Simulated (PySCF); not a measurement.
Cards and structures have been mixed up. Pair them.

Structures:
1. `C[SiH](C)C#[C][GeH3]`
2. `[SiH3][NH][GeH2][SH]`
3. `OB(O)O`
4. `Cc1c(F)oc[n+]1C`
5. `CCCS(C)(=O)=O`

Card P (geometry PBE0-D3(BJ)/def2-SVP):
* Rotational constants A, B, C: 4.855, 0.509, 0.479 GHz
* Static isotropic polarisability (B3LYP/def2-SVPD): 110.0 au
* Strongest line among the 10 lowest singlet transitions (TDDFT B3LYP/def2-SVPD): S6 at 7.17 eV (173 nm, f = 0.753)
* Lowest singlet excitation (TDDFT B3LYP/def2-SVPD): 5.60 eV (221 nm, f = 0.000)
* Dipole moment (B3LYP/def2-SVPD): 0.69 D
* Lowest triplet excitation (Tamm–Dancoff) (TDA B3LYP/def2-SVPD): 4.65 eV

Card Q (geometry PBE0-D3(BJ)/def2-SVP):
* Rotational constants A, B, C: 3.371, 2.008, 1.279 GHz
* Static isotropic polarisability (PBE0/def2-SVPD): 63.3 au
* Lowest singlet excitation (TDDFT PBE0/def2-SVPD): 5.54 eV (224 nm, f = 0.131)
* HOMO energy (PBE0/def2-SVPD): -12.52 eV

Card R (geometry PBE0-D3(BJ)/def2-SVP):
- Rotational constants A, B, C: 10.181, 9.814, 4.997 GHz
- Static isotropic polarisability (CAM-B3LYP/def2-SVPD): 27.6 au
- Lowest singlet excitation (TDDFT CAM-B3LYP/def2-SVPD): 7.69 eV (161 nm, f = 0.000)
- HOMO energy (CAM-B3LYP/def2-SVPD): -10.87 eV
- Lowest triplet excitation (Tamm–Dancoff) (TDA CAM-B3LYP/def2-SVPD): 7.43 eV

Card S (geometry PBE0-D3(BJ)/def2-TZVP):
- Rotational constants A, B, C: 3.876, 1.544, 1.478 GHz
- Dipole moment (B97-2/pcSseg-2): 4.36 D
- Isotropic shieldings of nuclei other than C and H, by class (GIAO B97-2/pcSseg-2): 128 (2 O), 186 (1 S) ppm
- Point group: C1
- 13C chemical shifts (computed TMS as zero) by class (GIAO B97-2/pcSseg-2): 58.2 (1 C), 43.2 (1 C), 20.0 (1 C), 15.8 (1 C) ppm
- HOMO energy (B97-2/pcSseg-2): -7.99 eV

Card T (geometry PBE0-D3(BJ)/def2-SVP):
- Rotational constants A, B, C: 4.223, 1.488, 1.178 GHz
- Static isotropic polarisability (CAM-B3LYP/def2-SVPD): 87.7 au
- HOMO energy (CAM-B3LYP/def2-SVPD): -8.59 eV
- Lowest triplet excitation (Tamm–Dancoff) (TDA CAM-B3LYP/def2-SVPD): 5.49 eV
- Lowest singlet excitation (TDDFT CAM-B3LYP/def2-SVPD): 5.87 eV (211 nm, f = 0.002)
- Dipole moment (CAM-B3LYP/def2-SVPD): 1.93 D
- Strongest line among the 10 lowest singlet transitions (TDDFT CAM-B3LYP/def2-SVPD): S6 at 7.13 eV (174 nm, f = 0.126)

All species are isolated and taken at one optimised geometry, non-relativistic unless stated; the electronic structure was computed with PySCF and density fitting. NMR classes are plain means over equivalent atoms (diastereotopic ones count apart unless rotation or inversion swaps them), as if these changed places fast.

Q: Which card belongs to which structure?

A: P = 1, Q = 4, R = 3, S = 5, T = 2. What ties each card to its structure:
- 1 (card P), C4H10GeSi, monoisotopic mass 160.0 u, 6 heavy atoms: an asymmetric top with C = 0.479 GHz, the lowest such constant on the cards; polarisability 110.0 au for 80 electrons; dipole 0.69 D.
- 2 (card T), GeH7NSSi, monoisotopic mass 154.9 u, 4 heavy atoms: an asymmetric top with C = 1.178 GHz; polarisability 87.7 au for 76 electrons; dipole 1.93 D.
- 3 (card R), BH3O3, monoisotopic mass 62.0 u, 4 heavy atoms: an asymmetric top with C = 4.997 GHz, the highest such constant on the cards; polarisability 27.6 au for 32 electrons.
- 4 (card Q), [C5H7FNO]+, monoisotopic mass 116.1 u, 8 heavy atoms: a HOMO at -12.52 eV for the only species of charge +1; an asymmetric top with C = 1.279 GHz; polarisability 63.3 au for 60 electrons.
- 5 (card S), C4H10O2S, monoisotopic mass 122.0 u, 7 heavy atoms: 4 C in 4 classes; the least shielded carbon (58.2 ppm) is an sp3 carbon bound to sulfur; an asymmetric top with C = 1.478 GHz; dipole 4.36 D.

Wall-clock times: B97-2/pcSseg-2 NMR shielding (17 atoms), 46 s on 2 threads; TDDFT CAM-B3LYP/def2-SVPD (2 runs, 7 to 11 atoms), 6.7 to 89 s each on one thread; PBE0-D3(BJ)/def2-SVP geometry optimisation (4 runs, 7 to 16 atoms), 6.2 s to 4.8 min each on one thread; TDDFT PBE0/def2-SVPD (15 atoms), 95 s on one thread; TDDFT B3LYP/def2-SVPD (16 atoms), 2 min on one thread; PBE0-D3(BJ)/def2-TZVP geometry optimisation (17 atoms), 2.7 min on 2 threads. They ran on Intel Xeon Platinum 8488C (where recorded). The times give a sense of scale, and aren't a controlled comparison. Some hosts were shared with other jobs.
